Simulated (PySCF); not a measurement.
# Does the structure fit the spectrum?

A compound C₅H₆O₂ gives the data below (simulated from a calculation) and was assigned the structure `OCc1ccoc1`.

13C{1H} NMR (computed): δ 168.5 (C), 150.3 (CH), 143.5 (CH2), 136.1 (CH), 101.5 (CH2).

1H NMR (400 MHz, computed): δ 8.13 (dd, J = 15.6, 8.2 Hz, 1H), 7.12 (dd, J = 18.9, 2.6 Hz, 1H), 6.46 (dd, J = 18.9, 12.1 Hz, 1H), 6.19 (dd, J = 12.1, 2.6 Hz, 1H), 5.12 (d, J = 15.6 Hz, 1H), 4.72 (d, J = 8.2 Hz, 1H).

PySCF 2.14.0 with density-fitted response routines calculation with coordinates at the PBE0-D3(BJ)/def2-TZVP level, spin–spin couplings from B3LYP/pcJ-2 (without the spin–dipole term) and σ from GIAO-B97-2/pcSseg-2; gas phase, one computed conformer, non-relativistic.

Shifts are taken against calculated references (same method and geometry level): TMS for 1H, 13C.

Q: Compare with the shifts computed for the proposed structure, pairing carbons in order of shift.

A: Structure with atom numbers: `[OH:1][CH2:2][c:3]1[cH:4][cH:5][o:6][cH:7]1` (H(Xn): hydrogen on atom n).

```
atom  computed for proposal  given list  difference
  C5                  149.5       168.5       -19.0
  C7                  148.5       150.3        -1.8
  C3                  133.9       143.5        -9.6
  C4                  116.4       136.1       -19.7
  C2                   61.3       101.5       -40.2
```

The rms difference is 22.2 ppm and the largest -40.2 ppm at C2 (sp3 CH2 bonded to O, on an aromatic ring). The carbon types in order of shift don't match either: CH, CH, C, CH, CH2 for the proposal against C, CH, CH2, CH, CH2 in the data. The proposal doesn't fit.

Q: Which isomer fits?

A: SMILES C=COC(=O)C=C.

1. Carbon types of the structure: 1 × C, 2 × CH, 2 × CH2, which accounts for all hydrogens.
2. δC 168.5: ester carbonyl carbon; lone-pair donation from the attached heteroatom keeps it upfield of a ketone carbonyl.
3. δC 150.3: alkene carbon bearing oxygen; an sp2 carbon further deshielded by the attached heteroatom.
4. δC 143.5: β carbon of a C=C–C=O unit; conjugation with the carbonyl draws π density from the β position.
5. δC 136.1: α carbon of a C=C–C=O unit; an sp2 carbon of a C=C bond.
6. The protons at 6.46 and 7.12 share a coupling of 18.9 Hz (vicinal, trans across C=C).
7. The protons at 5.12 and 8.13 share a coupling of 15.6 Hz (vicinal, trans across C=C).
8. The protons at 6.46 and 6.19 share a coupling of 12.1 Hz (vicinal, cis across C=C).
9. The protons at 4.72 and 8.13 share a coupling of 8.2 Hz (vicinal, cis across C=C).

Other isomers checked: OCc1ccco1 (rms 23.4 ppm); COc1ccoc1 (rms 23.8 ppm).

The data come from this structure; uniqueness wasn't tested.

Multiplet labels drop couplings under 1 Hz and merge nearly equal ones. Shifts are as computed. Against solution values, carbons near 30 ppm lie about +3 ppm off and those near 130 ppm about +7 ppm. Of 1309 compounds with measured shifts, 239 miss one by over three times the rms of a fit or turn the order of signals round; such compounds aren't used in these exercises.

Wall-clock times with 13 atoms in the input: B97-2/pcSseg-2 NMR shielding (4 runs), 39 s to 1.8 min each on 1 to 2 threads; B3LYP/pcJ-2 indirect spin-spin coupling, 3.8 min on 2 threads. They ran on various Arm Neoverse and Intel Xeon processors. This isn't a like-for-like benchmark. The hosts were shared, so the times are rough.
